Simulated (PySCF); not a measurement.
disodium (Na2), singlet, geometry from GFN2-xTB (such geometries of metal compounds can be far from the true shape).

Here is a job for PySCF.
```python
from pyscf import gto, scf, dft

mol = gto.M(
    atom='''
Na   -0.000000   -0.000000   -1.366349
Na    0.000000    0.000000    1.366349
''',
    basis='cc-pvdz',
    charge=0,
    spin=0,
    verbose=4,
)

mf = dft.RKS(mol)
mf.xc = 'pw6b95'
mf.kernel()
```

What does this run give for the total energy, HOMO energy, nuclear repulsion energy, number of basis functions?


```
Item                               Result
-------------------------  --------------
total energy               -324.917824 Ha
HOMO energy                      -3.71 eV
nuclear repulsion energy       23.4312 Eh
number of basis functions              36
```
